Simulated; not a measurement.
The numbers below are computed, except where a source is named.
Isoelectronic series with 14 electrons, all held in the configuration [Ne] 3s2 3p2, which need not be the ground one along the series. Level of theory: Dirac Kohn-Sham, PBE, spin-unpolarised, spherical densities, finite nucleus; open shells fill j = l - 1/2 first; Fermi nuclear charge, rms radius of each element as measured or else 0.836 A^(1/3) + 0.57 fm (a radial shooting solver on a logarithmic mesh with Libxc functionals). Total energies (hartree) and mean radii <r> (bohr) (* marks an orbital that is empty in some or all of the ions):

ion    E (hartree)  3p3/2*    3p1/2   3s1/2    2p3/2    2p1/2
Si      -289.83857   2.800    2.791   2.164   0.5383   0.5361
K5+     -593.79013   1.198    1.193   1.140   0.3492   0.3468
Cr10+  -1011.61454  0.7949   0.7901  0.7881   0.2585   0.2557
Cu15+  -1544.70759  0.5984   0.5931  0.6038   0.2051   0.2019
Se20+  -2195.12223  0.4804   0.4747  0.4891   0.1699   0.1662
Ru30+  -3858.98438  0.3445   0.3376  0.3528   0.1263   0.1217
In35+  -4879.53682  0.3017   0.2941  0.3087   0.1118   0.1068
Xe40+  -6031.78612  0.2681   0.2598  0.2738   0.1002  0.09470
Pr45+   -7321.2967  0.2411   0.2321  0.2453  0.09077  0.08474
Gd50+   -8754.6398  0.2189   0.2091  0.2217  0.08289  0.07633
Tm55+  -10339.8005  0.2002   0.1897  0.2016  0.07621  0.06911
W60+   -12086.1635  0.1844   0.1730  0.1843  0.07048  0.06281
Au65+  -14005.2300  0.1707   0.1584  0.1692  0.06550  0.05725
Po70+  -16110.7304  0.1588   0.1456  0.1558  0.06113  0.05227
Ac75+  -18419.7290  0.1483   0.1341  0.1439  0.05726  0.04776
Pu80+  -20952.6073  0.1390   0.1237  0.1331  0.05381  0.04364
Es85+  -23737.9801  0.1306   0.1142  0.1233  0.05071  0.03982
Rf90+  -26807.2310  0.1231   0.1055  0.1142  0.04791  0.03625
Mt95+  -30205.5510  0.1163  0.09732  0.1058  0.04537  0.03288

Timing: 19 timed runs behind this took 0.05 to 0.07 s of wall time each (median 0.06 s), on one thread (processor not recorded).
